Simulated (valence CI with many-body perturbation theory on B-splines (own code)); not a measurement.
**Forbidden lines of No LII**

Method: relativistic CI+MBPT: five valence electrons over a frozen Dirac-Fock core [Kr] 4d10, radial functions for each j: 7 s, 7 p, 7 d, 7 f, 4 g, 2 h, with the one-electron correlation potential Σ1 (screened to all orders), the two-electron term Σ2, the three-electron term Σ3, Breit, model QED; selected single and double excitations, second order for the rest, scaled by the run's own slope (own B-spline code, finite nucleus).

No measured spectrum was set against this ion. As an estimate, large intervals hold to a few tenths of a per cent, small ones and those within an open d or f shell to about a per cent. Among the levels kept, up to 910 cm⁻¹ of a level comes from second order outside the variational space, and about a tenth of that is noise between levels of different J, which matters for small intervals. Only levels of the ground parity were solved; by the run's estimate the other parity begins above the list, which can be wrong where configurations are misplaced.

Lines 51 to 100 of 120 in falling wavelength, among levels below 139.42 eV, chosen from the decays that carry over 1 % of a level's rate. Wavelengths and rates use the calculated energies. Electric multipoles are in the length gauge, E1 and E2 with the static RPA response of the core. Weak lines are less certain than strong ones. Lines between different terms over intervals too small for the method are left out, as are lines whose strength nearly cancels. Branching is blank where the lifetime is uncertain.

Levels are named by their leading jj configuration (3d3/2^4 stands for four electrons in 3d with j = 3/2), which in mixed levels can hold well under half, so a name can repeat and another be missing. Letters in brackets count levels of one name in rising energy.

| λ vac (nm) | Upper | Lower | Type | A (s⁻¹) | Branch % |
| --- | --- | --- | --- | --- | --- |
| 63.53 | (4f5/2^3 4f7/2^2) J=11/2 [a] | (4f5/2^4 4f7/2) J=11/2 [a] | M1 | 6.27e+04 | 35.7 |
| 63.09 | (4f5/2^3 4f7/2^2) J=13/2 [a] | (4f5/2^4 4f7/2) J=13/2 | M1 | 9.24e+04 | 63.0 |
| 63.07 | (4f5/2^3 4f7/2^2) J=9/2 [c] | (4f5/2^4 4f7/2) J=9/2 [b] | M1 | 1.66e+03 | 1.8 |
| 60.87 | (4f5/2^3 4f7/2^2) J=13/2 [a] | (4f5/2^4 4f7/2) J=11/2 [a] | M1 | 5.13e+04 | 35.0 |
| 60.70 | (4f5/2^3 4f7/2^2) J=5/2 [b] | (4f5/2^4 4f7/2) J=7/2 [b] | M1 | 2.94e+04 | 12.7 |
| 60.58 | (4f5/2^3 4f7/2^2) J=11/2 [b] | (4f5/2^4 4f7/2) J=9/2 [b] | M1 | 8.84e+03 |  |
| 60.29 | (4f5/2^3 4f7/2^2) J=5/2 [c] | (4f5/2^4 4f7/2) J=5/2 [b] | M1 | 1.05e+04 | 13.3 |
| 59.52 | (4f5/2^4 4f7/2) J=7/2 [a] | (4f5/2^5) J=5/2 | M1 | 1.83e+05 | 100.0 |
| 59.48 | (4f5/2^3 4f7/2^2) J=7/2 [b] | (4f5/2^4 4f7/2) J=7/2 [b] | M1 | 2.23e+04 | 17.4 |
| 58.68 | (4f5/2^3 4f7/2^2) J=11/2 [a] | (4f5/2^4 4f7/2) J=9/2 [a] | M1 | 1.07e+05 | 61.0 |
| 58.01 | (4f5/2^3 4f7/2^2) J=9/2 [b] | (4f5/2^4 4f7/2) J=7/2 [b] | M1 | 4.05e+04 | 29.0 |
| 57.85 | (4f5/2^3 4f7/2^2) J=15/2 [a] | (4f5/2^4 4f7/2) J=15/2 | M1 | 1.44e+05 | 88.7 |
| 55.39 | (4f5/2^3 4f7/2^2) J=11/2 [c] | (4f5/2^4 4f7/2) J=9/2 [b] | M1 | 3.52e+04 |  |
| 55.37 | (4f5/2^4 4f7/2) J=5/2 [a] | (4f5/2^5) J=5/2 | M1 | 1.58e+05 | 100.0 |
| 54.91 | (4f5/2^3 4f7/2^2) J=9/2 [c] | (4f5/2^4 4f7/2) J=7/2 [b] | M1 | 5.75e+04 | 60.9 |
| 54.41 | (4f5/2^4 4f7/2) J=7/2 [c] | (4f5/2^4 4f7/2) J=9/2 [a] | M1 | 9.25e+03 | 38.7 |
| 54.37 | (4f5/2^3 4f7/2^2) J=3/2 [a] | (4f5/2^4 4f7/2) J=1/2 | M1 | 1.43e+05 | 57.0 |
| 53.10 | (4f5/2^4 4f7/2) J=3/2 [a] | (4f5/2^5) J=5/2 | M1 | 9.63e+04 | 100.0 |
| 52.97 | (4f5/2^3 4f7/2^2) J=1/2 [a] | (4f5/2^4 4f7/2) J=1/2 | M1 | 3.91e+04 | 15.2 |
| 52.92 | (4f5/2^3 4f7/2^2) J=5/2 [a] | (4f5/2^4 4f7/2) J=3/2 [a] | M1 | 1.03e+05 | 26.6 |
| 52.72 | (4f5/2^3 4f7/2^2) J=17/2 [a] | (4f5/2^4 4f7/2) J=15/2 | M1 | 1.20e+05 | 100.0 |
| 52.08 | (4f5/2^3 4f7/2^2) J=15/2 [b] | (4f5/2^4 4f7/2) J=13/2 | M1 | 7.94e+04 | 99.3 |
| 50.84 | (4f5/2^3 4f7/2^2) J=5/2 [a] | (4f5/2^4 4f7/2) J=5/2 [a] | M1 | 1.58e+05 | 40.9 |
| 49.94 | (4f5/2^3 4f7/2^2) J=7/2 [b] | (4f5/2^4 4f7/2) J=9/2 [a] | M1 | 9.47e+04 | 73.7 |
| 49.82 | (4f5/2^3 4f7/2^2) J=9/2 [a] | (4f5/2^4 4f7/2) J=7/2 [a] | M1 | 3.18e+05 | 91.4 |
| 49.77 | (4f5/2^3 4f7/2^2) J=3/2 [a] | (4f5/2^4 4f7/2) J=3/2 [a] | M1 | 8.41e+04 | 33.5 |
| 49.69 | (4f5/2^3 4f7/2^2) J=9/2 [c] | (4f5/2^4 4f7/2) J=11/2 [a] | M1 | 2.10e+04 | 22.3 |
| 49.51 | (4f5/2^3 4f7/2^2) J=11/2 [b] | (4f5/2^4 4f7/2) J=13/2 | M1 | 8.44e+03 |  |
| 49.16 | (4f5/2^3 4f7/2^2) J=13/2 [b] | (4f5/2^4 4f7/2) J=13/2 | M1 | 1.61e+04 | 18.7 |
| 48.95 | (4f5/2^3 4f7/2^2) J=9/2 [d] | (4f5/2^4 4f7/2) J=7/2 [b] | M1 | 1.22e+04 | 8.0 |
| 48.89 | (4f5/2^3 4f7/2^2) J=9/2 [b] | (4f5/2^4 4f7/2) J=9/2 [a] | M1 | 3.82e+04 | 27.3 |
| 48.71 | (4f5/2^4 4f7/2) J=1/2 | (4f5/2^5) J=5/2 | E2 | 1.57e+01 | 6.4 |
| 48.60 | (4f5/2^3 4f7/2^2) J=1/2 [a] | (4f5/2^4 4f7/2) J=3/2 [a] | M1 | 2.18e+05 | 84.8 |
| 48.23 | (4f5/2^3 4f7/2^2) J=5/2 [c] | (4f5/2^4 4f7/2) J=7/2 [b] | M1 | 2.24e+04 | 28.3 |
| 48.13 | (4f5/2^3 4f7/2^2) J=11/2 [b] | (4f5/2^4 4f7/2) J=11/2 [a] | M1 | 3.34e+04 |  |
| 47.98 | (4f5/2^3 4f7/2^2) J=13/2 [c] | (4f5/2^4 4f7/2) J=13/2 | M1 | 3.25e+03 | 5.2 |
| 47.93 | (4f5/2^3 4f7/2^2) J=3/2 [a] | (4f5/2^4 4f7/2) J=5/2 [a] | M1 | 2.04e+04 | 8.1 |
| 47.80 | (4f5/2^3 4f7/2^2) J=13/2 [b] | (4f5/2^4 4f7/2) J=11/2 [a] | M1 | 1.00e+04 | 11.6 |
| 47.78 | (4f5/2^3 4f7/2^2) J=5/2 [a] | (4f5/2^4 4f7/2) J=7/2 [a] | M1 | 1.23e+05 | 31.9 |
| 47.44 | (4f5/2^3 4f7/2^2) J=7/2 [a] | (4f5/2^4 4f7/2) J=5/2 [a] | M1 | 1.87e+05 | 65.9 |
| 46.68 | (4f5/2^3 4f7/2^2) J=13/2 [c] | (4f5/2^4 4f7/2) J=11/2 [a] | M1 | 4.26e+04 | 67.8 |
| 46.68 | (4f5/2^3 4f7/2^2) J=9/2 [c] | (4f5/2^4 4f7/2) J=9/2 [a] | M1 | 7.31e+03 | 7.7 |
| 45.30 | (4f5/2^3 4f7/2^2) J=11/2 [b] | (4f5/2^4 4f7/2) J=9/2 [a] | M1 | 8.13e+03 |  |
| 44.87 | (4f5/2^4 4f7/2) J=7/2 [c] | (4f5/2^4 4f7/2) J=5/2 [a] | M1 | 2.98e+02 | 1.2 |
| 44.80 | (4f5/2^3 4f7/2^2) J=11/2 [c] | (4f5/2^4 4f7/2) J=11/2 [a] | M1 | 1.43e+04 |  |
| 44.77 | (4f5/2^3 4f7/2^2) J=7/2 [a] | (4f5/2^4 4f7/2) J=7/2 [a] | M1 | 6.46e+04 | 22.8 |
| 44.76 | (4f5/2^3 4f7/2^2) J=9/2 [d] | (4f5/2^4 4f7/2) J=11/2 [a] | M1 | 6.86e+04 | 44.9 |
| 44.03 | (4f5/2^3 4f7/2^2) J=17/2 [b] | (4f5/2^4 4f7/2) J=15/2 | M1 | 1.09e+02 | 75.0 |
| 43.82 | (4f5/2^3 4f7/2^2) J=5/2 [b] | (4f5/2^4 4f7/2) J=3/2 [a] | M1 | 5.58e+04 | 24.1 |
| 43.70 | (4f5/2^3 4f7/2^2) J=13/2 [b] | (4f5/2^4 4f7/2) J=15/2 | M1 | 5.92e+04 | 68.8 |

The run behind this took 5.3 min (wall time) on one thread of Intel Xeon at 2.3 GHz. The host was shared with other jobs, which can slow a run.
